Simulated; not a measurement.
The helium ion He+, configuration 1s1.

Method: non-relativistic Kohn-Sham, TASK exchange with Perdew-Wang LDA correlation, spin-polarised, spherical densities, point nucleus; open shells are filled with parallel spins first; meta-GGA in the generalised Kohn-Sham scheme; computed with a radial shooting solver on a logarithmic mesh with Libxc functionals.

Energy parts (eV):
part                    energy
total                  -55.229
kinetic                 54.734
electron-nucleus      -109.153
Hartree                 17.009
exchange-correlation   -17.819

Orbitals (lengths in bohr, moments of r in powers of bohr):
orbital	occ.	eigenvalue (eV)	<1/r>
1s up	1	-44.0787	2.006

The highest occupied level is 1s up at -44.079 eV. The spin density at the nucleus is 2.591 e/bohr^3 (1s 2.591), a Fermi contact field of 136 T. The density falls to 0.001 e/bohr^3 at r = 1.97 bohr.

Time and hardware: the run behind this took 0.02 s (wall time) on one thread (processor not recorded).
